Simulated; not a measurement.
Reactions of `C[O][Mg][Br]`.

Gas-phase electronic energies from the program, PBE0-D4/def2-TZVP geometries. CBS: MP2 limit from def2 TZ/QZ plus the TZ coupled-cluster correction, frozen cores. This one scheme is used for every species. DFT in def2-TZVPP. B3LYP here is the variant with VWN-RPA as its local correlation; programs differ in this. Elements past krypton have def2 core potentials. For Br, Ge, In, Mg, Sb outer-core shells are correlated without core-valence functions, which leaves a few kJ/mol of doubt a bond. Scalar relativity is left out up to krypton. One conformer a species, not always the lowest. Close contacts that the SMILES don't draw, and that count in the energies: Br···B 2.66 Å in `B[SiH](F)Br`; Al···Cl 2.46 Å in `Cl[CH2][AlH][Cl]`; Cl···Al 2.55 Å in `C[O][AlH][CH2]Cl`.

```json
{"reaction": "`C[O][Mg][Br]` + H₂ → `C[O][MgH]` + HBr", "MP2/CBS(def2) (kcal/mol)": "48.3", "B3LYP-D4 (kcal/mol)": "43.3", "B2PLYP (kcal/mol)": "44.3", "CCSD(T)/CBS(def2) (kcal/mol)": "45.4"}
{"reaction": "`C[O][Mg][Br]` + `B[SiH](N)F` → `C[O][Mg][NH2]` + `B[SiH](F)Br`", "MP2/CBS(def2) (kcal/mol)": "28.1", "B3LYP-D4 (kcal/mol)": "29.0", "B2PLYP (kcal/mol)": "29.8", "CCSD(T)/CBS(def2) (kcal/mol)": "29.1"}
{"reaction": "`C[O][Mg][Br]` + `Cl[CH2][AlH][Cl]` → `[Cl][Mg][Br]` + `C[O][AlH][CH2]Cl`", "MP2/CBS(def2) (kcal/mol)": "-9.1", "B3LYP-D4 (kcal/mol)": "-11.5", "B2PLYP (kcal/mol)": "-10.8", "CCSD(T)/CBS(def2) (kcal/mol)": "-9.8"}
{"reaction": "`C[O][Mg][Br]` + `[SbH3]` → `[CH3][SbH2]` + `[OH][Mg][Br]`", "MP2/CBS(def2) (kcal/mol)": "-21.6", "B3LYP-D4 (kcal/mol)": "-16.1", "B2PLYP (kcal/mol)": "-16.9", "CCSD(T)/CBS(def2) (kcal/mol)": "-19.0"}
{"reaction": "`C[O][Mg][Br]` + `N=C(O)Cl` → `C/N=C(/O)Cl` + `[OH][Mg][Br]`", "MP2/CBS(def2) (kcal/mol)": "-10.1", "B3LYP-D4 (kcal/mol)": "-7.6", "B2PLYP (kcal/mol)": "-7.7", "CCSD(T)/CBS(def2) (kcal/mol)": "-8.5"}
{"reaction": "`C[O][Mg][Br]` + `[SH][In]([SH])[Br]` → `[Br][Mg][Br]` + `C[O][In]([SH])[SH]`", "MP2/CBS(def2) (kcal/mol)": "6.8", "B3LYP-D4 (kcal/mol)": "6.4", "B2PLYP (kcal/mol)": "6.3", "CCSD(T)/CBS(def2) (kcal/mol)": "5.9"}
{"reaction": "`C[O][Mg][Br]` + `[SH][Ge][Cl]` → `C[O][Mg][SH]` + `[Cl][Ge][Br]`", "MP2/CBS(def2) (kcal/mol)": "10.7", "B3LYP-D4 (kcal/mol)": "9.8", "B2PLYP (kcal/mol)": "10.3", "CCSD(T)/CBS(def2) (kcal/mol)": "10.5"}
{"reaction": "`C[O][Mg][Br]` + `O[SiH](F)[SiH3]` → `[MgH][Br]` + `CO[SiH2][SiH](O)F`", "MP2/CBS(def2) (kcal/mol)": "10.7", "B3LYP-D4 (kcal/mol)": "7.4", "B2PLYP (kcal/mol)": "8.8", "CCSD(T)/CBS(def2) (kcal/mol)": "9.6"}
{"reaction": "`C[O][Mg][Br]` + `CCC1=NC1` → `C[CH2][Mg][Br]` + `COC1=NC1`", "MP2/CBS(def2) (kcal/mol)": "39.8", "B3LYP-D4 (kcal/mol)": "35.9", "B2PLYP (kcal/mol)": "36.7", "CCSD(T)/CBS(def2) (kcal/mol)": "38.1"}
{"reaction": "`C[O][Mg][Br]` + CH₄ → `[CH3][Mg][Br]` + CH₃OH", "MP2/CBS(def2) (kcal/mol)": "32.6", "B3LYP-D4 (kcal/mol)": "31.9", "B2PLYP (kcal/mol)": "32.2", "CCSD(T)/CBS(def2) (kcal/mol)": "31.3"}
```

Largest T1 diagnostic: 0.015, for `C[O][In]([SH])[SH]`.

Wall-clock times of runs on species here (2 to 13 atoms): PBE0-D4/def2-TZVPP single point (30 runs), 0.05 to 4.5 s each on 2 to 4 threads, plus one NVIDIA H100 GPU for one of the runs; B3LYP-D4/def2-TZVPP single point (30 runs), 0.1 to 7.5 s each on 2 to 4 threads, plus one NVIDIA H100 GPU for one of the runs; PBE0-D4/def2-TZVP relaxation (30 runs), 0.15 s to 7.6 min each on 2 to 4 threads, plus one NVIDIA H100 GPU for one of the runs; CCSD(T)/def2-TZVPP single point (30 runs), 0.1 s to 6.3 min each on 2 to 4 threads, plus one NVIDIA H100 GPU for one of the runs; PBE0-D4/def2-TZVP vibrational analysis (28 runs), 0.15 s to 5 min each on 2 to 4 threads. They ran on various AMD EPYC, Arm Neoverse and Intel Xeon processors (where recorded). Some hosts and some GPUs were shared, and the program was a development build.
